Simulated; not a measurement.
Problem. Species: the rutherfordium ion Rf2+. Configuration: [Rn] 5f14 7s2. Calculated with a radial shooting solver on a logarithmic mesh with Libxc functionals: non-relativistic Kohn-Sham, LDA (Slater exchange, VWN5 correlation), spin-polarised, spherical densities, point nucleus; relativity is left out, which matters for an element this heavy. Some entries of the table are withheld. Estimate them.

orbital,occ.,eigenvalue (eV),<r^2> (bohr^2)
1s,2,-129536.7,0.0002821
2s,2,-23047.45,0.004291
2p,6,-22396.53,0.003139
3s,2,(1),0.02537
3p,6,-5727.767,0.02300
3d,10,-5111.898,0.01719
4s,2,-1637.790,0.1093
4p,6,-1479.369,0.1083
4d,10,-1181.580,0.1042
4f,14,-763.3298,0.09137
5s,2,-379.3672,0.4335
5p,6,(2),0.4629
5d,10,-194.3093,0.5447
6s,2,(3),2.150
5f,14,-49.8894,0.9156
6p,6,-49.5051,2.657
7s,2,-17.5232,12.02

Solution. 
(1) 3s eigenvalue (eV): -6056.231
(2) 5p eigenvalue (eV): -313.1156
(3) 6s eigenvalue (eV): -68.6136

Time and hardware: the calculation behind this took 5.1 s of wall time on one thread (processor not recorded).
